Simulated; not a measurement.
Born–Oppenheimer molecular dynamics of CH$_{4}$AlFSi (8 atoms, charge 0, multiplicity 1). It starts from a relaxed structure.

Method: RKS PBE0-D4/def2-SVP.

```
ensemble                      : NVE (velocity Verlet)
time step                     : 0.5 fs
steps asked                   : 300
starting velocities drawn for : 700 K
seed                          : 743663
```

First frame:

```xyz
8
Properties=species:S:1:pos:R:3
F -0.658 0.279 3.029
Al -0.382 0.036 1.410
C 0.649 0.678 -0.090
Si -0.480 -0.786 -0.753
H 1.686 0.305 0.036
H 0.683 1.633 -0.633
H -1.599 -0.275 -1.605
H 0.194 -1.926 -1.450
```

(1) What does the run give?

(2) What happens to the structure?

(3) How do temperature and energy run in time?

Answers

(1) The run went to its last step.

```json
{"steps done": "300", "time covered": "150 fs", "mean temperature over the second half": "364 K", "spread of the potential energy over the second half": "8.5 meV per atom", "mean potential energy of the second half above the start": "32.7 meV per atom"}
```

The conserved energy stayed within 0.23 meV per atom of its start (net change 0.11 meV per atom), so the integration is sound. The temperature averaged 0.52 of the 700 K drawn at the start: a run that starts near a minimum puts about half its kinetic energy into the potential. A run of 0.15 ps of so small a system gives no equilibrium averages.

(2) The same pairs are bonded in the first frame and the last. Pairs count as bonded within 1.25 times the sum of covalent radii (0.12 Å more for H–H). Another seed would give other details.

(3) 
```json
{"time (fs)": "0.0", "T (K)": "700", "potential energy less start (eV)": "0.000", "conserved less start (meV/atom)": "0.00"}
{"time (fs)": "12.5", "T (K)": "194", "potential energy less start (eV)": "0.394", "conserved less start (meV/atom)": "0.19"}
{"time (fs)": "25.0", "T (K)": "251", "potential energy less start (eV)": "0.350", "conserved less start (meV/atom)": "0.18"}
{"time (fs)": "37.5", "T (K)": "525", "potential energy less start (eV)": "0.136", "conserved less start (meV/atom)": "0.05"}
{"time (fs)": "50.0", "T (K)": "324", "potential energy less start (eV)": "0.293", "conserved less start (meV/atom)": "0.15"}
{"time (fs)": "62.5", "T (K)": "390", "potential energy less start (eV)": "0.241", "conserved less start (meV/atom)": "0.11"}
{"time (fs)": "75.0", "T (K)": "257", "potential energy less start (eV)": "0.344", "conserved less start (meV/atom)": "0.09"}
{"time (fs)": "87.5", "T (K)": "467", "potential energy less start (eV)": "0.182", "conserved less start (meV/atom)": "0.18"}
{"time (fs)": "100.0", "T (K)": "296", "potential energy less start (eV)": "0.315", "conserved less start (meV/atom)": "0.13"}
{"time (fs)": "112.5", "T (K)": "377", "potential energy less start (eV)": "0.250", "conserved less start (meV/atom)": "0.03"}
{"time (fs)": "125.0", "T (K)": "285", "potential energy less start (eV)": "0.324", "conserved less start (meV/atom)": "0.23"}
{"time (fs)": "137.5", "T (K)": "457", "potential energy less start (eV)": "0.189", "conserved less start (meV/atom)": "0.05"}
{"time (fs)": "150.0", "T (K)": "321", "potential energy less start (eV)": "0.295", "conserved less start (meV/atom)": "0.11"}
```

Run time: 12 min on 1 thread of AMD EPYC 7R43 64-Core Processor (Zen 3) (shared host), peak memory 0.15 GiB.
